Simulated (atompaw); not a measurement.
**Cutoff test, thorium, PAW (atompaw)**

- Element: Th
- Generator: atompaw 4.2.0.5
- Type: PAW
- Functional: PBE
- Relativity: scalar-relativistic
- Frozen core: [Xe] 4f14 5d10
- Valence charge: 12
- Reference configuration: 5f0 6s2 6p6 6d2.5 7s1.5 7p0
- Partial waves: 6s (bound): rc 2.05 bohr; 7s (bound): rc 3.00 bohr; 6p (bound): rc 2.35 bohr; 7p (bound, empty): rc 3.00 bohr; 6d (bound): rc 3.00 bohr; 6d channel at 0.3 Ry: rc 3.00 bohr; 5f (bound, empty): rc 3.00 bohr; 5f channel at 0.45 Ry: rc 3.00 bohr
- Local potential: bessel scheme, radius 2.90 bohr
- Core correction: smooth core density matched at 1.75 bohr
- Augmentation charge: besselshape compensation charge, radius 2.55 bohr; PAW radius 3.00 bohr; waves and projectors: custom polynom2 7 10 vanderbiltortho

The pseudo-atom Hamiltonian at the reference potential is diagonalised in spherical Bessel functions j_l(qr) that vanish at 20 bohr, with q² up to the cutoff. All-electron valence levels (Ry): 6s -3.3331, 7s -0.3096, 6p -1.6795, 7p -0.0852, 6d -0.2051, 5f -0.2426.

How do the lowest levels (Ry) of each channel move with the cutoff, and are there ghosts?

```
cutoff (Ry)     s #1     s #2     s #3     p #1     p #2     d #1     f #1    f #2  Σ f·Δε (mRy)
          8  -3.3319  -0.3090  -0.0005  -1.6691  -0.0838  -0.1943  -0.2213  0.0938          92.9
         10  -3.3328  -0.3091  -0.0005  -1.6702  -0.0846  -0.2006  -0.2241  0.0938          68.8
         12  -3.3328  -0.3092  -0.0006  -1.6718  -0.0847  -0.2031  -0.2313  0.0938          52.1
         15  -3.3330  -0.3095  -0.0006  -1.6770  -0.0849  -0.2033  -0.2391  0.0938          19.9
         18  -3.3331  -0.3095  -0.0006  -1.6788  -0.0850  -0.2040  -0.2399  0.0938           7.2
         21  -3.3331  -0.3096  -0.0006  -1.6793  -0.0851  -0.2046  -0.2401  0.0938           2.9
         25  -3.3331  -0.3096  -0.0006  -1.6793  -0.0851  -0.2047  -0.2415  0.0938           2.2
         30  -3.3331  -0.3096  -0.0006  -1.6794  -0.0851  -0.2048  -0.2419  0.0938           1.3
         35  -3.3331  -0.3096  -0.0006  -1.6795  -0.0851  -0.2049  -0.2421  0.0938           0.5
         40  -3.3331  -0.3096  -0.0006  -1.6795  -0.0851  -0.2049  -0.2423  0.0938           0.5
         45  -3.3331  -0.3096  -0.0006  -1.6795  -0.0851  -0.2050  -0.2424  0.0938           0.3
        400  -3.3331  -0.3096  -0.0006  -1.6795  -0.0851  -0.2051  -0.2426  0.0938           0.0
```

Result: no extra level below or beside the all-electron valence levels (s, p, d, f tested); 10 mRy is reached at 18 Ry and 1 mRy at 35 Ry.

Timing: the atompaw run behind this took 12 s (wall time) on one thread (processor not recorded).
